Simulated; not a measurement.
Co2(CO)6(mu-HCCCl) (C8HClCo2O6). Total charge 0; singlet. Geometry PBE-D4/def2-SVP.

| atom | x (Å) | y (Å) | z (Å) |
| --- | --- | --- | --- |
| Co1 | -0.1251 | -0.6941 | 1.0176 |
| C2 | -0.3524 | -0.6391 | 2.7721 |
| O3 | -0.5037 | -0.5916 | 3.9179 |
| C4 | 1.3799 | -1.6784 | 0.9067 |
| O5 | 2.3573 | -2.2913 | 0.8435 |
| C6 | -1.4743 | -1.8041 | 0.5479 |
| O7 | -2.3508 | -2.4954 | 0.2494 |
| Co8 | 0.0955 | 0.5746 | -1.0924 |
| C9 | 0.1157 | 2.1584 | -1.8824 |
| O10 | 0.1243 | 3.1985 | -2.3884 |
| C11 | 1.6579 | -0.1097 | -1.6739 |
| O12 | 2.6717 | -0.5328 | -2.0318 |
| C13 | -1.1917 | -0.2543 | -2.0557 |
| O14 | -2.0279 | -0.7751 | -2.6598 |
| C15 | -0.8403 | 1.0704 | 0.5562 |
| H16 | -1.7497 | 1.6312 | 0.7981 |
| C17 | 0.5140 | 1.1162 | 0.7248 |
| Cl18 | 1.6994 | 2.1165 | 1.4500 |

Single mean-field runs in def2-TZVP are fitted with def2-universal-jkfit. The restricted singlet is unstable towards broken spin symmetry in Hartree–Fock (as tested in another run); at LDA (SPW92)/def2-TZVP, PBE-D4/def2-TZVP, revPBE-D4/def2-TZVP, r2SCAN-D4/def2-TZVP and others this wasn't settled.

Q: Estimate the orbital energies around the gap (eV) with LDA (SPW92)/def2-TZVP, PBE-D4/def2-TZVP, revPBE-D4/def2-TZVP, r2SCAN-D4/def2-TZVP, PBE0-D4/def2-SVP.

A: 
```json
{"orbital": "HOMO−5", "LDA (SPW92)/def2-TZVP": "-7.44", "PBE-D4/def2-TZVP": "-7.16", "revPBE-D4/def2-TZVP": "-7.07", "r2SCAN-D4/def2-TZVP": "-7.40", "PBE0-D4/def2-SVP": "-8.44"}
{"orbital": "HOMO−4", "LDA (SPW92)/def2-TZVP": "-7.26", "PBE-D4/def2-TZVP": "-6.99", "revPBE-D4/def2-TZVP": "-6.90", "r2SCAN-D4/def2-TZVP": "-7.22", "PBE0-D4/def2-SVP": "-8.10"}
{"orbital": "HOMO−3", "LDA (SPW92)/def2-TZVP": "-7.10", "PBE-D4/def2-TZVP": "-6.81", "revPBE-D4/def2-TZVP": "-6.71", "r2SCAN-D4/def2-TZVP": "-7.00", "PBE0-D4/def2-SVP": "-7.91"}
{"orbital": "HOMO−2", "LDA (SPW92)/def2-TZVP": "-7.05", "PBE-D4/def2-TZVP": "-6.77", "revPBE-D4/def2-TZVP": "-6.68", "r2SCAN-D4/def2-TZVP": "-6.99", "PBE0-D4/def2-SVP": "-7.67"}
{"orbital": "HOMO−1", "LDA (SPW92)/def2-TZVP": "-6.72", "PBE-D4/def2-TZVP": "-6.46", "revPBE-D4/def2-TZVP": "-6.36", "r2SCAN-D4/def2-TZVP": "-6.62", "PBE0-D4/def2-SVP": "-7.13"}
{"orbital": "HOMO", "LDA (SPW92)/def2-TZVP": "-6.52", "PBE-D4/def2-TZVP": "-6.24", "revPBE-D4/def2-TZVP": "-6.15", "r2SCAN-D4/def2-TZVP": "-6.39", "PBE0-D4/def2-SVP": "-7.02"}
{"orbital": "LUMO", "LDA (SPW92)/def2-TZVP": "-4.13", "PBE-D4/def2-TZVP": "-3.84", "revPBE-D4/def2-TZVP": "-3.73", "r2SCAN-D4/def2-TZVP": "-3.79", "PBE0-D4/def2-SVP": "-2.55"}
{"orbital": "LUMO+1", "LDA (SPW92)/def2-TZVP": "-2.88", "PBE-D4/def2-TZVP": "-2.62", "revPBE-D4/def2-TZVP": "-2.53", "r2SCAN-D4/def2-TZVP": "-2.54", "PBE0-D4/def2-SVP": "-1.33"}
{"orbital": "LUMO+2", "LDA (SPW92)/def2-TZVP": "-2.65", "PBE-D4/def2-TZVP": "-2.36", "revPBE-D4/def2-TZVP": "-2.24", "r2SCAN-D4/def2-TZVP": "-2.27", "PBE0-D4/def2-SVP": "-1.21"}
{"orbital": "LUMO+3", "LDA (SPW92)/def2-TZVP": "-2.55", "PBE-D4/def2-TZVP": "-2.27", "revPBE-D4/def2-TZVP": "-2.16", "r2SCAN-D4/def2-TZVP": "-2.18", "PBE0-D4/def2-SVP": "-1.10"}
{"orbital": "LUMO+4", "LDA (SPW92)/def2-TZVP": "-2.38", "PBE-D4/def2-TZVP": "-2.10", "revPBE-D4/def2-TZVP": "-1.98", "r2SCAN-D4/def2-TZVP": "-1.98", "PBE0-D4/def2-SVP": "-0.93"}
{"orbital": "LUMO+5", "LDA (SPW92)/def2-TZVP": "-2.34", "PBE-D4/def2-TZVP": "-2.05", "revPBE-D4/def2-TZVP": "-1.94", "r2SCAN-D4/def2-TZVP": "-1.93", "PBE0-D4/def2-SVP": "-0.86"}
```

Time and hardware: 5 timed runs behind this (inputs of 18 atoms) took 2.1 to 3.3 s of wall time each (median 2.6 s), on one NVIDIA H100 GPU, with 2 threads of AMD EPYC 7R13. For example: PBE0-D4/def2-SVP single point, 2.1 s; revPBE-D4/def2-TZVP single point, 2.3 s; PBE-D4/def2-TZVP single point, 2.6 s; r2SCAN-D4/def2-TZVP single point, 3.3 s. Launch command: `dft run in.yaml --threads 2 --pin off --events-out ev --progress --plain --max-ram 22528MiB --backend cuda --devices 0, --max-vram 18GiB`. Each time covers all that its run computed. The hosts and some GPUs were shared, and the program was a development build.
